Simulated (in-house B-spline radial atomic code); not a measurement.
A run on Dy⁻ that did not converge. Method: scalar-relativistic (X2C) LC-wPBE, spin-polarised, spherical fractional occupations, Fermi nucleus of rms radius 5.2218 fm; computed with an all-electron radial atomic-structure program (B-spline basis).

Command:
```bash
python run_scf.py task.json out
```
Settings (nuclear radius in fm, mass in u):
```
Z                66
configuration    [Xe] 4f11 6s2
hamiltonian      x2c
method           lc_wpbe
spin_polarised   True
nucleus          fermi
rms_radius       5.2218
atomic_mass      163.92918
speed_of_light   137.035999084
```

First and last ten iterations of the last attempt (damped for 15 steps, keeping 80 % of the old Fock matrix, then DIIS):
```
 iter        energy (Eh)    residual
    1      -12102.240921    7.77e-01
    2      -12100.203725    1.45e+00
    3      -12127.459879    9.30e-01
    4      -12142.297447    5.72e-01
    5      -12149.797124    3.60e-01
    6      -12153.277333    2.36e-01
    7      -12154.768885    1.54e-01
    8      -12155.390062    9.49e-02
    9      -12155.671511    6.79e-02
   10      -12151.222582    2.53e-01
  111      -12155.666090    7.13e-02
  112      -12150.844189    2.23e-01
  113      -12150.853773    2.23e-01
  114      -12155.505299    8.63e-02
  115      -12151.305061    2.11e-01
  116      -12151.095115    2.17e-01
  117      -12150.955372    2.21e-01
  118      -12150.953043    2.21e-01
  119      -12151.481424    2.06e-01
  120      -12099.529817    6.22e-01
 not converged after 120 iterations
```

The smallest residual met was 5.3e-02; the threshold is about 7e-07. No energy from this run should be used.Radii and densities under X2C are those of the two-component orbitals, without the picture-change correction, which makes inner s shells of heavy atoms about 5 % too small.

Time and hardware: the run behind this lasted 35 s of wall time on one thread (processor not recorded).
